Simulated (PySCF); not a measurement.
A small calculation by hand: oscillator strength and radiative lifetime

Al(H)(Cl)2(MeCN) (C₂H₄AlCl₂N), SMILES CC#N.[Cl][AlH][Cl] (of its parts, which are bonded in the computed structure), neutral, multiplicity 1.

The structure is a stationary point at B3LYP-D3(BJ)/def2-SVP. The structure was generated by enumeration; whether it is a known compound was not checked.

PySCF 2.14.0 with TDA-PBE/def2-SVPD puts the first singlet state with f over 0.02 at 4.66 eV (vertical), with the transition dipole (-0.006, 0.395, -0.169) in atomic units.

Task: Find the oscillator strength, the wavelength and the radiative lifetime that this transition would have in vacuum if emission retraced absorption.

Result: 
|μ|² = 0.1846 au, so |μ| = 1.09 D. ΔE = 4.66/27.211 = 0.1713 hartree. f = (2/3) ΔE |μ|² = 0.021 (the program prints 0.021).
λ = 1239.84/4.66 = 266 nm; ν = 37585 cm⁻¹.
Einstein's coefficient A = 0.6670 ν² f s⁻¹ (ν in cm⁻¹) = 2.0e7 s⁻¹, so τ = 1/A = 50 ns. This state is S6; the lower singlets have f = 0.001, 0.006, 0.003, 0.003, 0.002. The figure is the radiative limit of this one transition; relaxation, internal conversion, crossing to triplets and a medium change what is measured.
